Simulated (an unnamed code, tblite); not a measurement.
Two members of one family (Cu(II)(chelate)(chelate)), computed with the unnamed code in the gas phase. HOMO and LUMO are taken over both spins. Binding counts from free atoms in the multiplicity of their measured ground term, without zero-point energy. Names give formal oxidation states. The structures are stationary points that may keep the symmetry of their start. Remarks come from the PBE and PBE0 runs and from stability tests at other levels; not every state was tested.

First: Cu(en)(ox) (doublet, charge 0, r2SCAN-D4/def2-SVP geometry).

```
atom   x (Å)   y (Å)   z (Å)
 Cu1  -0.138   0.440  -0.462
  N2   0.566   0.422   1.482
  C3   0.305  -0.906   2.056
  C4   0.547  -1.965   0.980
  N5  -0.225  -1.610  -0.217
  H6   1.563   0.650   1.467
  H7   0.108   1.182   1.988
  H8   0.916  -1.123   2.950
  H9  -0.752  -0.935   2.370
 H10   1.615  -1.969   0.702
 H11   0.310  -2.968   1.374
 H12  -1.207  -1.890  -0.143
 H13   0.129  -2.038  -1.074
 O14  -0.720   0.377  -2.256
 C15  -0.819   1.578  -2.779
 O16  -1.162   1.802  -3.919
 C17  -0.448   2.734  -1.792
 O18  -0.502   3.897  -2.128
 O19  -0.084   2.322  -0.599
```

| level | HOMO (eV) | LUMO (eV) | gap (eV) | binding per atom (eV) |
| --- | --- | --- | --- | --- |
| PBE-D4/def2-SVP | -4.11 | -3.29 | 0.82 | 4.55 |
| PBE-D4/def2-TZVP | -4.44 | -3.59 | 0.85 | 4.44 |
| r2SCAN-D4/def2-TZVP | -4.80 | -3.48 | 1.32 | 4.29 |

Metal–donor distances: 2 × N 2.07 Å, 2 × O 1.89 Å.

Second: Cu(cat)(dadH) (doublet, charge 0, r2SCAN-D4/def2-SVP geometry).

| atom | x (Å) | y (Å) | z (Å) |
| --- | --- | --- | --- |
| Cu1 | -1.013 | -0.162 | 0.757 |
| O2 | -0.635 | -0.182 | -1.160 |
| C3 | 0.614 | 0.064 | -1.367 |
| C4 | 1.198 | 0.142 | -2.661 |
| C5 | 2.554 | 0.385 | -2.789 |
| C6 | 3.380 | 0.565 | -1.645 |
| C7 | 2.854 | 0.507 | -0.366 |
| C8 | 1.464 | 0.270 | -0.186 |
| O9 | 0.892 | 0.224 | 0.968 |
| H10 | 0.550 | -0.003 | -3.530 |
| H11 | 3.005 | 0.434 | -3.785 |
| H12 | 4.449 | 0.757 | -1.784 |
| H13 | 3.474 | 0.648 | 0.523 |
| N14 | -1.480 | -1.053 | 2.456 |
| C15 | -2.710 | -0.806 | 2.838 |
| C16 | -3.551 | -0.197 | 1.841 |
| N17 | -2.919 | 0.349 | 0.831 |
| H18 | -0.862 | -1.376 | 3.204 |
| H19 | -3.090 | -1.038 | 3.842 |
| H20 | -4.647 | -0.201 | 1.938 |
| H21 | -3.527 | 0.673 | 0.076 |

**Question.** Estimate how these quantities change from the first to the second (second minus first).

**Answer.** 
| level | Δ HOMO (eV) | Δ LUMO (eV) | Δ gap (eV) | Δ binding per atom (eV) |
| --- | --- | --- | --- | --- |
| PBE-D4/def2-SVP | 0.10 | -0.28 | -0.38 | 0.51 |
| PBE-D4/def2-TZVP | 0.25 | -0.16 | -0.40 | 0.50 |
| r2SCAN-D4/def2-TZVP | 0.29 | -0.26 | -0.55 | 0.47 |

Metal–donor distances: 2 × O 1.96 Å, 2 × N 1.97 Å. The relaxed quartet lies at 0.23 eV (r2SCAN-D4/def2-TZVP) to 0.47 eV (PBE-D4/def2-TZVP) from the doublet. Remarks: spin-contaminated (⟨S²⟩ up to 1.33).

Cost: 27 timed runs behind this (inputs of 19 to 21 atoms), on 1 to 2 threads of AMD EPYC 7R13, plus one NVIDIA H100 GPU for 19 of the runs. Among them: PBE-D4/def2-SVP single point in the unnamed code (2 runs), 4.2 to 13 s each on one NVIDIA H100 GPU, with 2 threads; PBE-D4/def2-TZVP single point in the unnamed code (6 runs), 3.3 to 15 s each on one NVIDIA H100 GPU, with 2 threads; r2SCAN-D4/def2-TZVP single point in the unnamed code (5 runs), 3.5 to 14 s each on one NVIDIA H100 GPU, with 2 threads; r2SCAN-D4/def2-SVP relaxation in the unnamed code (2 runs), 50 s to 2.7 min each on one NVIDIA H100 GPU, with 2 threads. Each time covers all that its run computed. The hosts and some GPUs were shared, so the times are rough. The unnamed code was a development build.
